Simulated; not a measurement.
A set of 12 reactions (substitution), with CCSD(T)/CBS values in kJ/mol:

```
                                                                                reaction     ΔE
                                        `BCN=C` + `[NH2][GeH3]` → `BC[NH][GeH3]` + `C=N`   33.4
          `C[SiH](N)[AlH2]` + `O[SiH2][SiH](O)F` → `CO[SiH2][SiH](O)F` + `N[SiH2][AlH2]`   97.0
                                            `CC(C)(C)C#N` + CH₃OH → `COC(C)(C)C#N` + CH₄   23.6
                             `O[SiH](O)/C=C/[SiH3]` + HCl → `[SiH3]/C=C/Cl` + `O[SiH2]O`   54.9
                       `C[Si]O` + `C[SiH2][NH][AlH2]` → `C[SiH2][N](C)[AlH2]` + `O[SiH]`   94.9
       `C[Si](C)(Cl)Cl` + `[NH2][In]([Cl])[Cl]` → `C[NH][In]([Cl])[Cl]` + `C[SiH](Cl)Cl`   97.6
                                               `CNBF` + `C[SiH2]O` → `CO[SiH2]C` + `NBF`   22.0
                      `CO[SiH2][SiH2]O` + `[AlH2][SH]` → `C[S][AlH2]` + `O[SiH2][SiH2]O`  -37.4
`CN[SiH2]CCl` + `C[N]=[W]([OH])(=[N]C)[O]C` → `C[N]=[W](=[N]C)([O]C)[O]C` + `N[SiH2]CCl`   10.7
                             `S[CH2][GeH2][Cl]` + `N[SiH3]` → `[SiH3]NCS` + `[Cl][GeH3]`   68.2
                                                    `CB/C=C/Br` + HI → `Br/C=C/I` + `BC`   78.6
                      `CC(F)F` + `C[CH2][Al]([OH])[SH]` → `C[CH2][Al]([SH])[O]C` + `FCF`   89.7
```

Calculated with an electronic-structure code (gas phase, PBE0-D4/def2-TZVP geometries, no zero-point term in ΔE). CBS: MP2 limit from def2 TZ/QZ plus the TZ coupled-cluster correction, frozen cores. This one scheme is used for every species. Double bonds are as drawn, so ΔE can hold a change between cis and trans. Functionals use def2-TZVPP. B3LYP here is the variant with VWN-RPA as its local correlation; programs differ in this. Elements past krypton have def2 core potentials. For Br, Ge, I, In, W outer-core shells are correlated without core-valence functions, which leaves a few kJ/mol of doubt a bond. Scalar relativity is left out up to krypton. Each species was taken in one conformer, which may not be the lowest.

Task: Give the mean, mean absolute and largest difference (level minus CCSD(T)/CBS, kJ/mol) for: PBE-D4, r2SCAN-D4, PBE0-D4, B3LYP-D4, ωB97X-V, B2PLYP, PBE, PBE0, B3LYP, HF/def2-TZVPP, CCSD(T)/def2-TZVPP, HF/def2-QZVPP, SCS-MP2/def2-QZVPP, CCSD/CBS(def2). (An estimate is asked.)

Result: the program gave:
```json
{"level": "PBE-D4", "mean": "-3.6", "mean absolute": "4.5", "largest": "-10.6"}
{"level": "r2SCAN-D4", "mean": "-1.0", "mean absolute": "4.2", "largest": "-9.3"}
{"level": "PBE0-D4", "mean": "-1.4", "mean absolute": "2.9", "largest": "-7.9"}
{"level": "B3LYP-D4", "mean": "-3.9", "mean absolute": "5.5", "largest": "-10.9"}
{"level": "ωB97X-V", "mean": "-2.6", "mean absolute": "4.3", "largest": "-8.6"}
{"level": "B2PLYP", "mean": "-2.2", "mean absolute": "4.2", "largest": "-7.7"}
{"level": "PBE", "mean": "-3.5", "mean absolute": "4.7", "largest": "-14.5"}
{"level": "PBE0", "mean": "-1.3", "mean absolute": "3.3", "largest": "-9.0"}
{"level": "B3LYP", "mean": "-3.7", "mean absolute": "6.6", "largest": "-12.2"}
{"level": "HF/def2-TZVPP", "mean": "-2.6", "mean absolute": "10.2", "largest": "-22.7"}
{"level": "CCSD(T)/def2-TZVPP", "mean": "-1.1", "mean absolute": "2.6", "largest": "5.1"}
{"level": "HF/def2-QZVPP", "mean": "-2.8", "mean absolute": "10.5", "largest": "-23.4"}
{"level": "SCS-MP2/def2-QZVPP", "mean": "-1.2", "mean absolute": "2.7", "largest": "-5.4"}
{"level": "CCSD/CBS(def2)", "mean": "0.6", "mean absolute": "1.4", "largest": "3.2"}
```

The largest T1 diagnostic in the set is 0.018, for `C[N]=[W]([OH])(=[N]C)[O]C` (customary mark 0.02).

CCSD(T)/CBS is a level of theory with its own doubt, and the functionals carry their triple-zeta basis error, so these figures describe this set and don't rank the functionals.

Wall-clock times of runs on species here (2 to 21 atoms): PBE-D4/def2-TZVPP single point (48 runs), 0.25 to 63 s each on 2 to 4 threads, plus one NVIDIA H100 GPU for 9 of the runs; B3LYP-D4/def2-TZVPP single point (48 runs), 0.25 to 37 s each on 2 to 4 threads, plus one NVIDIA H100 GPU for 9 of the runs; wB97X-V/def2-TZVPP single point (48 runs), 0.6 to 22 s each on 2 to 4 threads, plus one NVIDIA H100 GPU for 9 of the runs; CCSD(T)/def2-QZVPP single point (14 runs), 0.95 s to 2.8 min each on 2 to 4 threads, plus one NVIDIA H100 GPU for 4 of the runs; PBE0-D4/def2-TZVP relaxation (48 runs), 0.65 s to 3 min each on 2 to 4 threads, plus one NVIDIA H100 GPU for 9 of the runs; PBE0-D4/def2-TZVP vibrational analysis (36 runs), 1.5 s to 5.7 min each on 2 to 4 threads, plus one NVIDIA H100 GPU for 3 of the runs. They ran on various AMD EPYC, Arm Neoverse and Intel Xeon processors (where recorded). Some hosts and some GPUs were shared, and the program was a development build.
